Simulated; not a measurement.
`[SiH3]C1=NC1` and `[SeH]C1=NC1` differ in one atom or group.

PBE0-D4/def2-TZVP geometries, multiplicity 1. Each molecule was computed in one conformer, which needn't be the lowest.

Scalar relativity is left out up to krypton.

```csv
property,`[SiH3]C1=NC1`
HOMO energy (PBE0/def2-TZVPP) / eV,-7.66
size of the dipole moment (ωB97M-V/def2-TZVPP) / D,2.13
HOMO–LUMO gap (PBE0/def2-TZVPP) / eV,6.53
zero-point energy (PBE0-D4/def2-TZVP) / kJ/mol,159.9
HOMO–LUMO gap (PBE/def2-TZVPP) / eV,4.15
HOMO–LUMO gap (ωB97M-V/def2-TZVPP) / eV,11.03
```

What does the change do to each property? (An estimate is asked.)

Computed: 
```csv
property,`[SeH]C1=NC1`,shift
HOMO energy (PBE0/def2-TZVPP) / eV,-7.34,0.32
size of the dipole moment (ωB97M-V/def2-TZVPP) / D,2.78,0.65
HOMO–LUMO gap (PBE0/def2-TZVPP) / eV,6.78,0.25
zero-point energy (PBE0-D4/def2-TZVP) / kJ/mol,116.1,-43.8
HOMO–LUMO gap (PBE/def2-TZVPP) / eV,4.74,0.59
HOMO–LUMO gap (ωB97M-V/def2-TZVPP) / eV,10.86,-0.17
```

With PBE0 the HOMO rises by 0.32 eV and the LUMO rises by 0.57 eV, so the gap widens by about 0.25 eV. PBE moves the HOMO by 0.14 eV and ωB97M-V by 0.47 eV. The zero-point energy changes by -43.8 kJ/mol with -6 modes. Dipoles are sizes alone; their direction can turn.

Spin–orbit coupling is left out; it splits and shifts lone-pair levels of the heavy atoms by tenths of an eV.

Positive LUMOs are unbound, so they and the gaps depend on the basis.

Wall-clock times of runs on species here (7 to 9 atoms): PBE0-D4/def2-TZVPP single point (2 runs), 1.7 to 3.3 s each; B97M-V/def2-TZVPP single point (2 runs), 4.2 to 11 s each; PBE0-D4/def2-TZVP relaxation (2 runs), 11 to 25 s each; PBE0-D4/def2-TZVP vibrational analysis (2 runs), 68 s to 1.9 min each. They ran on 2 threads of Arm Neoverse V1 or Intel Xeon 6975P-C. The hosts were shared, and the program was a development build.
